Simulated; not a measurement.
One change: `[AlH2][SiH]([SiH3])Cl` becomes `C=N[SiH]([SiH3])Cl`.

PBE0-D4/def2-TZVP geometries, multiplicity 1. Each molecule was computed in one conformer, which needn't be the lowest.

```json
{"property": "size of the dipole moment (ωB97M-V/def2-TZVPP) / D", "`[AlH2][SiH]([SiH3])Cl`": "1.44"}
{"property": "HOMO–LUMO gap (B3LYP/def2-TZVPP) / eV", "`[AlH2][SiH]([SiH3])Cl`": "4.61"}
{"property": "HOMO–LUMO gap (PBE/def2-TZVPP) / eV", "`[AlH2][SiH]([SiH3])Cl`": "3.19"}
{"property": "size of the dipole moment (PBE/def2-TZVPP) / D", "`[AlH2][SiH]([SiH3])Cl`": "1.28"}
{"property": "size of the dipole moment (B3LYP/def2-TZVPP) / D", "`[AlH2][SiH]([SiH3])Cl`": "1.39"}
{"property": "HOMO energy (ωB97M-V/def2-TZVPP) / eV", "`[AlH2][SiH]([SiH3])Cl`": "-9.27"}
```

**Question.** Give the same properties after the change, and the shifts. (Best estimate.)

**Answer.** The program gave:
```csv
property,`C=N[SiH]([SiH3])Cl`,shift
size of the dipole moment (ωB97M-V/def2-TZVPP) / D,1.13,-0.31
HOMO–LUMO gap (B3LYP/def2-TZVPP) / eV,5.78,1.17
HOMO–LUMO gap (PBE/def2-TZVPP) / eV,3.77,0.58
size of the dipole moment (PBE/def2-TZVPP) / D,1.02,-0.26
size of the dipole moment (B3LYP/def2-TZVPP) / D,1.08,-0.31
HOMO energy (ωB97M-V/def2-TZVPP) / eV,-9.86,-0.59
```

With PBE0 the HOMO falls by 0.21 eV and the LUMO rises by 1.05 eV, so the gap widens by about 1.26 eV. PBE moves the HOMO by 0.13 eV and ωB97M-V by -0.59 eV. Dipoles are sizes alone; their direction can turn.

B3LYP here is the variant with VWN-RPA as its local correlation; programs differ in this.

Positive LUMOs are unbound, so they and the gaps depend on the basis.

Wall-clock times of runs on species here (10 to 11 atoms): PBE0-D4/def2-TZVPP single point (2 runs), 3.9 to 6.5 s each on 2 to 4 threads; wB97M-V/def2-TZVPP single point (2 runs), 14 to 24 s each on 2 to 4 threads; B97M-V/def2-TZVPP single point, 21 s on 2 threads; PBE0-D4/def2-TZVP relaxation (2 runs), 38 s to 3.1 min each on 2 to 4 threads; PBE0-D4/def2-TZVP vibrational analysis, 4.3 min on 2 threads. The processor was Arm Neoverse V1. The hosts were shared, and the program was a development build.
